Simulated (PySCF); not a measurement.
Isomers of C5H14GaN. Theory: TDDFT CAM-B3LYP/def2-SVPD, vertical, gas phase, core orbitals frozen in the response (PySCF). Geometries: PBE0-D3(BJ)/def2-SVP; one conformer of each isolated species. Triplets are in the Tamm–Dancoff approximation. Relativistic effects are left out although some hold elements past zinc.

Question: Rank by computed LUMO energy, highest first.
A. `[NH3+][GaH2-][C@H](C)CC=C`
B. `C=CC[N+](C)(C)[GaH3-]`
C. `C[N+]1(C)CC[CH2][GaH2-]1`
D. `CC[C@@H]1C[C@H]1[GaH2-][NH3+]`

Answer: C (0.93 eV), B (0.53 eV), D (0.35 eV), A (0.23 eV).

```csv
SMILES,LUMO (eV),T1 (eV),HOMO (eV),f (S1),first f ≥ 0.01 (nm),S1 mainly
C[N+]1(C)CC[CH2][GaH2-]1,0.93,6.03,-8.11,0.022,194,H→L+1 (49%)
C=CC[N+](C)(C)[GaH3-],0.53,4.33,-8.81,0.007,178,H→L (44%)
CC[C@@H]1C[C@H]1[GaH2-][NH3+],0.35,5.79,-8.05,0.015,209,H→L (90%)
C=CC[C@@H](C)[GaH2-][NH3+],0.23,4.35,-7.78,0.008,198,H→L (93%)
```

H and L stand for HOMO and LUMO.

- `C[N+]1(C)CC[CH2][GaH2-]1`: Löwdin shares by element: HOMO carbon 48% or more, gallium 22%, hydrogen 6% or more (atoms not listed hold the other 24%); LUMO gallium 25%, carbon 16% or more, hydrogen 6% or more (atoms not listed hold the other 53%).
- `C=CC[N+](C)(C)[GaH3-]`: Löwdin shares by element: HOMO (one of a set within 0.03 eV) hydrogen 52% or more, gallium 39%; LUMO carbon 61% or more, hydrogen 12% or more (atoms not listed hold the other 26%).
- `CC[C@@H]1C[C@H]1[GaH2-][NH3+]`: Löwdin shares by element: HOMO carbon 56% or more, gallium 19% (atoms not listed hold the other 26%); LUMO hydrogen 27% or more, gallium 27%, nitrogen 13% (atoms not listed hold the other 33%).
- `C=CC[C@@H](C)[GaH2-][NH3+]`: Löwdin shares by element: HOMO carbon 50% or more, gallium 21% (atoms not listed hold the other 29%); LUMO hydrogen 38% or more, gallium 33% (atoms not listed hold the other 29%).

Timing: 4 timed runs behind this (TDDFT CAM-B3LYP/def2-SVPD; inputs of 21 atoms) needed 14 to 26 min of wall time each, on one thread of Arm Neoverse N1 or Intel Xeon at 2.5 GHz (where recorded). Some hosts were shared with other jobs, which can slow a run.
